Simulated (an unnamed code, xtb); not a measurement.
Bond length: GFN2-xTB against PBE0 for 17 species with Si–H bonds (Å; each level at its own relaxed geometries; xtb for GFN2-xTB; the unnamed code for the rest; where no basis is named, def2-TZVP; DFT functionals carry a dispersion term only where D3 is named).

```csv
species,quantity,GFN2-xTB,PBE,PBE0,GFN2-xTB − PBE0
"Cl2H4Si2 (SMILES Cl[SiH2][SiH2]Cl), singlet",mean Si–H bond,1.465,1.494,1.483,-0.018
"ClH5O2Si2 (SMILES O[SiH2]O[SiH2]Cl), singlet",mean Si–H bond,1.454,1.488,1.478,-0.024
"ClH5OSi2 (SMILES O[Si@@H]([SiH3])Cl), singlet",mean Si–H bond,1.466,1.496,1.486,-0.020
"Ge2H10Si2, [SiH3][GeH]([SiH3])[GeH3] (Cs), singlet",mean Si–H bond,1.465,1.496,1.487,-0.023
"H6OSi3, [SiH3][Si@H]1O[SiH2]1 (C1), singlet",mean Si–H bond,1.464,1.496,1.486,-0.023
"C2H10OSi2 (SMILES COC[SiH2][SiH3]), singlet",mean Si–H bond,1.469,1.498,1.489,-0.020
"C4H8Si, CC1=C[SiH2]C1 (Cs), singlet",mean Si–H bond,1.463,1.501,1.491,-0.028
"C2H7NSi (SMILES [H]/N=C\[SiH2]C), singlet",mean Si–H bond,1.466,1.499,1.489,-0.023
"CH7FSi2, F[SiH2]C[SiH3] (Cs), singlet",mean Si–H bond,1.461,1.495,1.486,-0.024
"tetrasilane (SMILES [SiH3][SiH2][SiH2][SiH3]), singlet",mean Si–H bond,1.469,1.498,1.489,-0.020
"C5H8Si (SMILES C1=C[SiH2]C=CC1), singlet",mean Si–H bond,1.472,1.502,1.492,-0.020
"C2H2F2Si (SMILES FC1=C[Si@@H]1F), singlet",mean Si–H bond,1.436,1.484,1.473,-0.038
"CH4Cl2Si (SMILES [SiH3]C(Cl)Cl), singlet",mean Si–H bond,1.459,1.492,1.483,-0.023
"CH6Cl2Si2 (SMILES [SiH3][C@H](Cl)[SiH2]Cl), singlet",mean Si–H bond,1.460,1.492,1.482,-0.022
"CH6OSi (SMILES CO[SiH3]), singlet",mean Si–H bond,1.462,1.497,1.487,-0.025
"H4O3Si2 (SMILES O[SiH]1O[SiH2]O1), singlet",mean Si–H bond,1.441,1.486,1.476,-0.035
"C2H4OSi (SMILES OC1=C[SiH2]1), singlet",mean Si–H bond,1.457,1.496,1.486,-0.029
```

Over these rows GFN2-xTB lies above PBE0 in 0 and below it in 17. Mean signed difference -0.024 Å (median -0.023), mean absolute 0.024 Å. Range: -0.038 (C2H2F2Si (SMILES FC1=C[Si@@H]1F), singlet) to -0.018 (Cl2H4Si2 (SMILES Cl[SiH2][SiH2]Cl), singlet); nearest: Cl2H4Si2 (SMILES Cl[SiH2][SiH2]Cl), singlet.

PBE0 is itself an approximate functional, so these are differences between two approximations. How the rows were picked: each rests on the lowest structure that PBE0 found for a species, here main-group singlets alone whose bonds of this kind lie within 0.06 Å of each other, and only if it has the bonds drawn (isomer and cluster sets apart). 142 such values of this class stand on points that pass the checks (modes over 15 cm⁻¹, clear bonding, no singlet with degenerate open orbitals and, where defined, T1 under 0.022 for singlets or 0.03 for open shells and <S²> within 0.1 of the pure value); species with a large T1 in CCSD(T) are not taken. For 77 of them GFN2-xTB reaches like points (same bonds, angles within 12°, torsions within 30°, angle sums at three-coordinate atoms within 8°) that pass too; the other 65 are left out, so the spread may be understated. These 17, one a species, are a random draw from those not tabulated elsewhere. Differences are taken before rounding.
